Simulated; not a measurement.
Reactions of CH₉NO₂Si₂ (`C[SiH](O)N[SiH2]O`).

Program: an electronic-structure code. Geometries: PBE0-D4/def2-TZVP. ΔE: electronic, gas phase. CCSD(T)/CBS is the MP2 limit (def2-TZVPP, def2-QZVPP) plus CCSD(T) − MP2 in def2-TZVPP, frozen cores. This one scheme is used for every species, atoms too. DFT in def2-TZVPP. Open shells (•) are unrestricted, without spin–orbit coupling. Spin–orbit coupling would lower the free atoms: a little for C, O, Si. One conformer a species, not always the lowest.

| reaction | CCSD(T)/CBS(def2) (eV) |
| --- | --- |
| `C[SiH](O)N[SiH2]O` + H–F → `C[SiH](F)N[SiH2]O` + H₂O | -0.50 |
| `C[SiH](O)N[SiH2]O` + `N#CN` → `N#CN[SiH2]O` + `C[SiH](N)O` | ? |
| `C[SiH](O)N[SiH2]O` → C• + 9 H• + N• + 2 O• + 2 Si• | 58.11 |
| `C[SiH](O)N[SiH2]O` + `N[SiH2][SiH3]` → `O[SiH2]N[SiH2][SiH3]` + `C[SiH](N)O` | 0.00 |
| `C[SiH](O)N[SiH2]O` + `[OH][AlH][OH]` → `O[SiH2][Al]([OH])[OH]` + `C[SiH](N)O` | 0.90 |
| `C[SiH](O)N[SiH2]O` + H–F → `O[SiH2]N[SiH](O)F` + CH₄ | -1.63 |
| `C[SiH](O)N[SiH2]O` + HCl → `O[SiH2]N[SiH](O)Cl` + CH₄ | ? |
| `C[SiH](O)N[SiH2]O` + H₂ → `C[SiH2]N[SiH2]O` + H₂O | 0.96 |
| `C[SiH](O)N[SiH2]O` + `CO[SiH](O)O` → `CO[SiH](O)O[SiH2]O` + `C[SiH](N)O` | ? |
| `C[SiH](O)N[SiH2]O` → `[NH][SiH2]O`• + `C[SiH]O`• | 5.39 |

(1) Fill in the missing values. (Best estimate.)

Largest T1 diagnostic: 0.014, for `[NH][SiH2]O`•.

Answers

(1) Computed: `C[SiH](O)N[SiH2]O` + `N#CN` → `N#CN[SiH2]O` + `C[SiH](N)O`: +0.08 eV; `C[SiH](O)N[SiH2]O` + HCl → `O[SiH2]N[SiH](O)Cl` + CH₄: -1.12 eV; `C[SiH](O)N[SiH2]O` + `CO[SiH](O)O` → `CO[SiH](O)O[SiH2]O` + `C[SiH](N)O`: -0.56 eV.

Wall times of runs on species here (2 to 15 atoms): PBE0-D4/def2-TZVPP single point (21 runs), 0.05 to 14 s each on 2 to 4 threads, plus one NVIDIA H100 GPU for 7 of the runs; PBE0-D4/def2-TZVP relaxation (21 runs), 0.15 to 79 s each on 2 to 4 threads, plus one NVIDIA H100 GPU for 7 of the runs. They ran on various AMD EPYC, Arm Neoverse and Intel Xeon processors (where recorded). Some hosts and some GPUs were shared, and the program was a development build.
